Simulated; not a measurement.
Reactions of AlBrH5NSi (`[AlH2][NH][SiH2]Br`).

Calculated with an electronic-structure code (gas phase, PBE0-D4/def2-TZVP geometries, no zero-point term in ΔE). CCSD(T)/CBS adds triple-zeta CCSD(T) − MP2 to the extrapolated MP2 energy (def2 sets, frozen cores). This one scheme is used for every species. Functionals use def2-TZVPP. For Br outer-core shells are correlated without core-valence functions, which leaves a few kJ/mol of doubt a bond. Scalar relativity is left out up to krypton. Each species was taken in one conformer, which may not be the lowest. Close contacts that the SMILES don't draw, and that count in the energies: Al···F 2.01 Å in `FC[SiH2][NH][AlH2]`.

```tsv
reaction	r2SCAN-D4 (kJ/mol)	ωB97X-V (kJ/mol)	B2PLYP (kJ/mol)	PBE-D4 (kJ/mol)	CCSD(T)/CBS(def2) (kJ/mol)
`[AlH2][NH][SiH2]Br` + `CF` → `FC[SiH2][NH][AlH2]` + HBr	99	99	108	103	103
`[AlH2][NH][SiH2]Br` + `BO` → `BO[SiH2]Br` + `[NH2][AlH2]`	-19	-20	-22	-13	-20
`[AlH2][NH][SiH2]Br` + `CCN` → `NC[SiH2][NH][AlH2]` + `CBr`	143	139	140	135	143
`[AlH2][NH][SiH2]Br` + `C#CO` → `C#CO[SiH2]Br` + `[NH2][AlH2]`	-23	-22	-26	-19	-23
`[AlH2][NH][SiH2]Br` + `N[SiH3]` → `[SiH3]N[SiH2]Br` + `[NH2][AlH2]`	-3	-3	-2	-4	-3
`[AlH2][NH][SiH2]Br` + SiH₄ → `[AlH2][NH][SiH2][SiH3]` + HBr	109	111	116	97	114
```

Largest T1 diagnostic: 0.014, for `BO`.

Wall times of runs on species here (2 to 14 atoms): PBE0-D4/def2-TZVPP single point (16 runs), 0.45 to 4.5 s each; PBE0-D4/def2-TZVP vibrational analysis (13 runs), 3.5 s to 2.5 min each. They ran on 2 to 4 threads of various AMD EPYC, Arm Neoverse and Intel Xeon processors (where recorded). Some hosts were shared, so the times are rough. The program was a development build.
